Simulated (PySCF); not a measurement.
How methods differ on the ionisation energy of Po⁴⁶⁺

Po⁴⁶⁺ [Kr] 4d2 [4d3/2^2, M_J = 2] → Po⁴⁷⁺ [Kr] 4d1 [4d3/2^1, M_J = 3/2], as a difference of total energies. Calculation: PySCF 2.14, in an even-tempered Gaussian basis (16 s from 6.3 bohr⁻², ratio 2.8; 14 p from 8.2 bohr⁻², ratio 2.8; 9 d from 8.2 bohr⁻², ratio 2.8; 3 f from 30 bohr⁻², ratio 3); the two-component X2C-1e Hamiltonian. Correlated levels: [Ar] 3d10 frozen; the 96 highest virtual spinors dropped. "Screened" scales the spin-orbit matrix elements by Boettger's factors to mimic the two-electron term; Breit and QED terms are absent.

```json
{"method": "GHF (spin-free)", "ionisation energy (eV)": "2396.3"}
{"method": "GMP2 (spin-free)", "ionisation energy (eV)": "2396.1"}
{"method": "GHF (screened spin-orbit)", "ionisation energy (eV)": "2416.6"}
{"method": "GMP2 (screened spin-orbit)", "ionisation energy (eV)": "2416.6"}
```

Breit and QED terms and the two-electron picture change are absent.

The spin-free rows relax to the high-spin LS determinant and lack the spin-orbit shift.

The labels give the starting determinants; with spin-orbit coupling the two ends relaxed to ⟨J²⟩ = 6.01, ⟨L²⟩ = 10.19, ⟨S²⟩ = 1.62 and ⟨J²⟩ = 3.75, ⟨L²⟩ = 6.15, ⟨S²⟩ = 0.90.

For comparison: 2414 ± 4 eV (theoretical estimate listed by NIST; NIST Atomic Spectra Database, ionization energies).
